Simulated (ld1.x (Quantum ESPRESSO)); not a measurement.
## curium: what ld1.x (Quantum ESPRESSO) 7.5 does with a changed input

Command:

```bash
ld1.x < Cm.in > Cm.out
```

Input:

```
&input
   title='Cm', zed=96., rel=1, dft='PZ', iswitch=3,
   config='[Rn] 5f7 6d1.5 7s1.5 7p0',
   nld=4, rlderiv=3.30, eminld=-6.0, emaxld=5.0, deld=0.02
 /
 &inputp
   pseudotype=3, lpaw=.true., tm=.true., lloc=-1,
   nlcc=.true., new_core_ps=.true.,
   which_augfun='PSQ', rmatch_augfun_nc=.true.,
   file_pseudopw='Cm.UPF', file_wfcaegen='ae.wfc', file_wfcncgen='nc.wfc', file_beta='beta', file_chi='chi', file_wfcusgen='us.wfc'
 /
8
6S  1  0   2.00   0.00  2.15  2.30  0.0
7S  2  0   1.50   0.00  2.15  2.30  0.0
6P  2  1   6.00   0.00  2.55  3.05  0.0
7P  3  1   0.00   0.00  2.55  3.05  0.0
6D  3  2   1.50   0.00  2.05  2.60  0.0
6D  3  2   0.00   0.15  2.05  2.60  0.0
5F  4  3   7.00   0.00  0.90  1.10  0.0
5F  4  3   0.00   0.10  0.90  1.10  0.0
 &test
   configts(1)='5f7 6s2 6p6 6d1.5 7s1.5 7p0'
 /
```

Output:

```
Program LD1 v.7.5

 %%%%%%%%%%%%%%%%%%%%%%%%%%%%%%%%%%%%%%%%%%%%%%%%%%%%%%%%%%%%%%%%%%%%%%%%%%%%%%
     Error in routine ld1_readin (1):
     rcloc must be positive
 %%%%%%%%%%%%%%%%%%%%%%%%%%%%%%%%%%%%%%%%%%%%%%%%%%%%%%%%%%%%%%%%%%%%%%%%%%%%%%

     stopping ...
```

Problem. This input was made by a single change from one that runs to its end. What was changed?

Solution. The change: rcloc left out although the local part is a smoothed all-electron potential. The program refuses the input: "ld1_readin: rcloc must be positive".
